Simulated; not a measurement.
Geometry (Å), basis def2-TZVPD:
```xyz
3

Y      0.14007    -0.12057     0.27421
O      1.30600    -0.13777    -1.18696
F     -1.76786     0.64494    -0.13315
```

Output of a run of the program:

```
Functional definition: wB97X
integrals: 0.06 GiB planned
745 factors; their error is unknown
integrals: 0.09 GiB planned
200 factors; integrals over basis functions are off by at most 3.7e-5 eV
mean field: 0.64 GiB planned
mean field evaluation 1: about -5806.1221 eV, gradient 3.2e1 eV
mean field evaluation 2: about -5780.3811 eV, gradient 8.8e1 eV
mean field evaluation 4: about -5811.0667 eV, gradient 3.3e0 eV
mean field evaluation 8: about -5811.2060 eV, gradient 1.6e-1 eV
mean field evaluation 16: about -5811.2271 eV, gradient 2.0e-3 eV
mean field -5811.22706194 eV, -213.5586555353 hartree, gradient 5.1e-5 eV, S^2 0.750635; 1 other end points of the search recorded, 0 dependent functions left out
reference -5811.22705420 eV, -213.5586552508 hartree; 15, 14 occupied and 105, 106 virtual orbitals, 745 factors
Total energy: -5811.22705420 eV, -213.5586552508 hartree
```

### Question
Write an input that produces this run.

### Answer
One answer among several that fit: 
Input:
```yaml
crystal:
  periodic: [false, false, false]
  atoms:
    - {symbol: Y, position_ang: [0.14006956, -0.12057223, 0.27420535]}
    - {symbol: O, position_ang: [1.30600430, -0.13776531, -1.18696084]}
    - {symbol: F, position_ang: [-1.76786083, 0.64493771, -0.13314690]}
basis:
  gaussian:
    orbitals: def2-TZVPD
hamiltonian:
  xc: {name: wB97X}
total_charge: -1
magnetization: {spin_polarized: true, initial_magnetization: 1}
```
